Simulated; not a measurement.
Basis sets compared for YC₄⁺. Charge 1, multiplicity 1. Geometry B3LYP-D4/def2-SVP. The program on 4 threads of Intel Xeon Platinum 8259CL on a shared host; times are rough, and most runs start from earlier orbitals.

```
atom   x (Å)   y (Å)   z (Å)
  Y1   0.220   2.758  -1.527
  C2  -0.200  -2.385   1.318
  C3  -0.006  -0.125   0.070
  C4  -0.101  -1.256   0.695
  C5   0.087   1.008  -0.556
```

In the def2 sets Y takes a core potential; there is no spin–orbit coupling. The restricted singlet is unstable towards broken spin symmetry in Hartree–Fock (as tested in another run); at PBE-D4/def2-SVP, PBE-D4/def2-TZVP, PBE0-D4/def2-SVP, PBE0-D4/def2-TZVP this wasn't settled. No other spin state of charge 1 was run. Another isomer (singlet) lies 2.16 eV lower at PBE0-D4/def2-TZVP; other spin states weren't run for this one.

```
           level  functions  energy (Eh)  HOMO (eV)  LUMO (eV)  wall time
 PBE-D4/def2-SVP         87    -189.9558      -9.30      -8.71        1 s
PBE0-D4/def2-SVP         87    -189.9259     -10.67      -7.98      1.4 s
```

Problem. Estimate the rows for PBE-D4/def2-TZVP (with forces), PBE0-D4/def2-TZVP.

Solution. 
```csv
level,functions,energy (Eh),HOMO (eV),LUMO (eV),wall time
PBE-D4/def2-TZVP (with forces),164,-190.1329,-9.46,-8.72,2.5 s
PBE0-D4/def2-TZVP,164,-190.1025,-10.64,-7.98,2.7 s
```
